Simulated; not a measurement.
Cm I, 96 electrons, occupied as [Rn] 5f7 6d1 7s2. Method: Dirac Kohn-Sham, PBEsol, spin-unpolarised, spherical densities, finite nucleus; open shells are shared between the two j in proportion to 2j + 1; Fermi nuclear charge, rms radius 5.8153 fm; computed with a radial shooting solver on a logarithmic mesh with Libxc functionals.

Radial electron density D(r) = 4 pi r^2 rho(r):

```
   r/bohr * D(r) (the largest magnitude, 188, reaches the edge; | marks zero)
 0.001609 |              *
 0.002216 |                    *
 0.003051 |                           *
 0.004202 |                                   *
 0.005787 |                                         *
 0.007969 |                                            *
  0.01097 |                                          *
  0.01511 |                                      *
  0.02081 |                                        *
  0.02866 |                                                *
  0.03947 |                                                      *
  0.05436 |                                                *
  0.07485 |                                            *
   0.1023 |                                                    *
   0.1408 |                                              *
   0.1939 |                                 *
   0.2671 |                                       *
   0.3678 |                           *
   0.5065 |             *
   0.6975 |           *
   0.9606 |      *
    1.323 |   *
    1.822 | *
    2.509 |*
    3.455 *
    4.758 *
    6.552 *
    9.023 *
    12.43 *
```

D(r) has 4 maxima, at r = 0.00816, 0.0395, 0.111, 0.271 bohr, and minima at 0.0170, 0.0697, 0.195 bohr, inside which lie 2.10, 10.85, 30.23 electrons.

The calculation behind this needed 0.28 s of wall time on one thread (processor not recorded).
